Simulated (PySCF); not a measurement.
Geometry:
| atom | x (Å) | y (Å) | z (Å) |
| --- | --- | --- | --- |
| Zr1 | 0.135 | 0.149 | -1.700 |
| C2 | -0.330 | -0.593 | 0.619 |
| S3 | -1.926 | -0.200 | 1.216 |
| C4 | -1.665 | 1.442 | 1.909 |
| C5 | 0.862 | 0.180 | 0.671 |
| C6 | 1.866 | -0.519 | -0.048 |
| C7 | 1.302 | -1.714 | -0.545 |
| C8 | -0.056 | -1.762 | -0.144 |
| H9 | -2.644 | 1.759 | 2.292 |
| H10 | -1.338 | 2.147 | 1.132 |
| H11 | -0.948 | 1.414 | 2.742 |
| H12 | 0.983 | 1.146 | 1.156 |
| H13 | 2.887 | -0.176 | -0.212 |
| H14 | 1.811 | -2.455 | -1.161 |
| H15 | -0.774 | -2.544 | -0.385 |
| Cl16 | 1.809 | 0.139 | -3.353 |
| Cl17 | -0.311 | 2.456 | -1.352 |
| Cl18 | -1.718 | -0.852 | -2.759 |

Isolated molecule, scalar relativity only through the core potential, equivalent nuclei averaged, single conformer. Geometry: PBE0-D3(BJ)/def2-SVP; GIAO KT2/pcSseg-1 (def2-TZVP on Zr) shieldings; PySCF 2.14.

Referencing at the same level of theory: TMS for ¹³C (σ = 183.22 ppm), ¹H (σ = 31.18 ppm); CS2 for ³³S (σ = 518.69 ppm); ³⁵Cl (σ = 942.74 ppm) vs HCl.

```
         atoms  nucleus  count  δ (ppm)
            C2      ¹³C      1    126.7
            S3      ³³S      1       33
         C5/C8      ¹³C      2    105.0
       H12/H15       ¹H      2        ?
       H13/H14       ¹H      2        ?
    H9/H10/H11       ¹H      3     2.54
         C6/C7      ¹³C      2    111.0
            C4      ¹³C      1     18.5
Cl16/Cl17/Cl18     ³⁵Cl      3        ?
```

**Question.** Estimate the values marked ?.

**Answer.** 
- H13/H14: 6.24 ppm, hydrogen on a carbon bonded to 2 C, Zr
- H12/H15: 6.11 ppm, hydrogen on a carbon bonded to 2 C, Zr
- Cl16/Cl17/Cl18: 476 ppm, chlorine bonded to Zr

Zr is described by an effective core potential, so it has no shielding of its own here; spin–orbit effects on the atoms bonded to it, which can be large, are absent, and the values of these neighbours are rough. Shifts are as computed, not scaled to solution data. Of 1309 compounds with measured shifts, 239 miss one by over three times the rms of a fit or turn the order of signals round; such compounds aren't used in these exercises. The averaged Cl atoms aren't alike in the static structure (σ from 396 to 523 ppm); the average presumes fast exchange among these sites.

Run time: the KT2/pcSseg-1 Zr:def2-TZVP NMR shielding run behind this (18 atoms in its input) took 2 min on one thread of Arm Neoverse V2, with a peak memory of 1.4 GiB. The host was shared with other jobs.
